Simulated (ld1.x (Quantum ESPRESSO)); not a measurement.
# BLYP PAW dataset for V (Z = 23), fully relativistic all-electron reference.

| Item | Value |
| --- | --- |
| Element | vanadium |
| Generator | ld1.x (Quantum ESPRESSO) 7.5 |
| Type | PAW |
| Functional | BLYP |
| Relativity | fully relativistic |
| Frozen core | [Ar] |
| Valence charge | 5 |
| Reference configuration | 3d3 4s2 4p0 |
| Partial waves | 4s (bound): rcut 2.55, rcutus 3.00 bohr; 4s channel at 0.05 Ry: rcut 2.55, rcutus 3.00 bohr; 4p (bound, empty): rcut 4.15, rcutus 4.55 bohr; 4p channel at 0.3 Ry: rcut 4.15, rcutus 4.55 bohr; 3d (bound): rcut 1.40, rcutus 1.65 bohr; 3d channel at 0.05 Ry: rcut 1.40, rcutus 1.65 bohr |
| Local potential | all-electron potential smoothed inside 2.85 bohr (lloc = -2) |
| Core correction | a·sin(br)/r model core inside 0.90 bohr |
| Augmentation charge | PSQ, radius 1.55 bohr |

Open shells are filled in proportion to 2j + 1 (rel_dist='average').

All-electron outer shells of the reference configuration (BLYP, scalar-relativistic, ld1.x):

| shell | level (eV) | outermost node (bohr) | outermost maximum (bohr) |
| --- | --- | --- | --- |
| 3s | -69.94 | 0.38 | 0.82 |
| 3p | -43.82 | 0.35 | 0.84 |
| 3d | -5.05 | – | 0.88 |
| 4s | -4.59 | 1.17 | 2.72 |
| 4p | -1.34 | 1.30 | 3.68 |

Tests: 3d3 4s1 4p0; 3d3 4s0 4p0; 3d2 4s0 4p0; 3d1 4s0 4p0; 3d4 4s1 4p0; 3d3 4s0 4p2; 3d3 4s1 4p1. Which has the largest error in its energy relative to the reference configuration, and how large is it?

3d1 4s0 4p0, with -2743 meV (all-electron minus pseudo) on +96.88 eV.

The ghost test of this file was not conclusive.

Cost: the calculation behind this needed 3 s (wall time) on one thread (processor not recorded).
